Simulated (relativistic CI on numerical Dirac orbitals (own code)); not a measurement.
Radial Dirac CI calculation of Hs⁺.

Command:

```sh
python run_levels.py task.json out
```

Input:

```
atom Hs  Z=108  charge=1  electrons=107
nucleus A=269  rms_radius_fm=5.9666
hamiltonian dirac-coulomb  breit=on  qed=on  c_scale=1
orbitals kli  potential=per-configuration
slater_scale 1
correlation none
mixing on
grid step=0.0125 r_max=196.9
scf mixing=0.001 start=green max_iterations=59 tolerance=2e-08 node_fill=0.05
configurations
  [Rn] 5f14 6d5 7s2
  [Rn] 5f14 6d6 7s
  [Rn] 5f14 6d7
  [Rn] 5f14 6d6 7p
  [Rn] 5f14 6d5 7s 8s
end
```

Output:

```
SCF 1: [Rn] 5f14 6d5 7s2
 iter      energy (Ha)   residual   last orbital (Ha)
    1    -42789.786133   2.91e+00     -1.17789
    2    -42789.946631   2.91e+00     -1.17643
    3    -42833.357334   8.00e-01     -0.61273
    4    -42833.649395   1.01e+00     -0.65988
    5    -42833.794132   9.32e-01     -0.64477
    6    -42833.962622   7.81e-01     -0.61856
    7    -42837.163492   1.23e-01     -0.75224
    8    -42837.163278   1.24e-01     -0.75247
    9    -42837.189939   1.23e-01     -0.75619
   10    -42837.215585   1.21e-02     -0.74217
   11    -42837.218077   1.14e-02     -0.74394
   12    -42837.217864   1.08e-02     -0.74396
   13    -42837.217962   3.21e-03     -0.74930
   14    -42837.218248   2.53e-03     -0.74947
   15    -42837.218488   1.27e-03     -0.74958
   16    -42837.218827   1.45e-04     -0.74972
   17    -42837.218825   1.43e-04     -0.74972
   18    -42837.218787   8.10e-06     -0.74978
   19    -42837.218789   3.81e-06     -0.74978
   20    -42837.218789   3.84e-06     -0.74978
   21    -42837.218788   2.62e-07     -0.74978
   22    -42837.218788   3.21e-07     -0.74978
   23    -42837.218788   3.26e-07     -0.74978
   24    -42837.218788   4.44e-07     -0.74978
   25    -42837.218788   4.47e-07     -0.74978
   26    -42837.218788   3.95e-07     -0.74978
   27    -42837.218788   3.84e-07     -0.74978
   28    -42837.218788   3.66e-07     -0.74978
   29    -42837.218788   3.65e-07     -0.74978
   30    -42837.218788   1.71e-07     -0.74978
   31    -42837.218788   8.56e-08     -0.74978
   32    -42837.218788   1.18e-07     -0.74978
   33    -42837.218788   1.40e-07     -0.74978
   34    -42837.218788   1.06e-07     -0.74978
   35    -42837.218788   6.72e-08     -0.74978
   36    -42837.218788   6.58e-08     -0.74978
   37    -42837.218788   4.59e-08     -0.74978
   38    -42837.218788   4.46e-08     -0.74978
   39    -42837.218788   5.04e-08     -0.74978
   40    -42837.218788   5.14e-08     -0.74978
   41    -42837.218788   4.09e-08     -0.74978
   42    -42837.218788   3.50e-08     -0.74978
   43    -42837.218788   3.37e-08     -0.74978
   44    -42837.218788   3.33e-08     -0.74978
   45    -42837.218788   2.77e-08     -0.74978
   46    -42837.218788   2.70e-08     -0.74978
   47    -42837.218788   2.56e-08     -0.74978
   48    -42837.218788   2.60e-08     -0.74978
   49    -42837.218788   2.63e-08     -0.74978
   50    -42837.218788   2.45e-08     -0.74978
   51    -42837.218788   2.44e-08     -0.74978
   52    -42837.218788   1.85e-08     -0.74978
SCF 2: [Rn] 5f14 6d6 7s
 iter      energy (Ha)   residual   last orbital (Ha)
    1    -42788.778579   2.92e+00     -1.17789
    2    -42788.942856   2.91e+00     -1.17638
    3    -42833.073254   8.23e-01     -0.59845
    4    -42833.517603   1.02e+00     -0.64907
    5    -42832.900148   8.96e-01     -0.59331
    6    -42836.956167   2.80e-01     -0.73281
      ... 157 steps not shown
SCF 5: [Rn] 5f14 6d5 7s 8s
 iter      energy (Ha)   residual   last orbital (Ha)
   42    -42836.813333   3.25e-08     -0.24134
   43    -42836.813333   3.22e-08     -0.24134
   44    -42836.813333   3.49e-08     -0.24134
   45    -42836.813333   3.49e-08     -0.24134
   46    -42836.813333   3.39e-08     -0.24134
   47    -42836.813333   3.05e-08     -0.24134
   48    -42836.813333   3.05e-08     -0.24134
   49    -42836.813333   2.12e-08     -0.24134
   50    -42836.813333   2.10e-08     -0.24134
   51    -42836.813333   2.09e-08     -0.24134
   52    -42836.813333   2.10e-08     -0.24134
   53    -42836.813333   1.98e-08     -0.24134
orbital energies (Ha): 5f5/2 -2.1865  5f7/2 -2.0243  6s -4.3457  6p1/2 -3.1485  6p3/2 -2.0270  6d3/2 -0.7378  6d5/2 -0.6605  7s -0.7498
configuration averages (Ha): Dirac-Coulomb, Breit, QED
  6d5 7s2                     -42837.218788   68.927135   49.613706
  6d6 7s                      -42837.170762   68.925985   49.611755
  6d7                         -42837.081823   68.924895   49.609924
  6d6 7p                      -42836.896059   68.925669   49.610283
  6d5 7s 8s                   -42836.813333   68.926322   49.612430
levels: no., configuration, term, J, E (cm-1), weight
   1 6d5 7s2                6S   5/2              0.0  0.55
   2 6d6 7s                 6D   9/2          11220.3  0.81
   3 6d5 7s2                6S   5/2          11383.9  0.28
   4 6d5 7s2                4P   3/2          14666.9  0.31
   5 6d6 7s                 6D   5/2          16816.1  0.36
   6 6d6 7s                 6D   7/2          17167.8  0.87
   7 6d5 7s2                4P   1/2          17173.9  0.37
   8 6d5 7s2                4G   7/2          18312.8  0.36
   9 6d6 7s                 6D   5/2          20446.7  0.26
  10 6d6 7s                 6D   3/2          20682.7  0.49
  11 6d5 7s2                4G   11/2         21191.6  0.62
  12 6d5 7s2                4G   9/2          22008.1  0.58
  13 6d5 7s2                4D   7/2          23135.5  0.24
  14 6d6 7s                 6D   1/2          23632.5  0.67
lowest total energy -42718.876618 Ha
end: converged
```

Against the reference input this run has: SCF mixing 0.001. The reference run ends at -42718.876618 Ha with Breit and QED terms. The iteration limit was 59 against 150. The change (SCF mixing 0.001) leaves the energy and the levels as they were.

With so few configurations and no correlation, terms lie too far apart (by 10 to 50 % or more near neutrality), their order can be wrong, and levels of other configurations are missing. Terms and fine structure of an open d or f shell near neutrality can be off by tens of per cent either way.
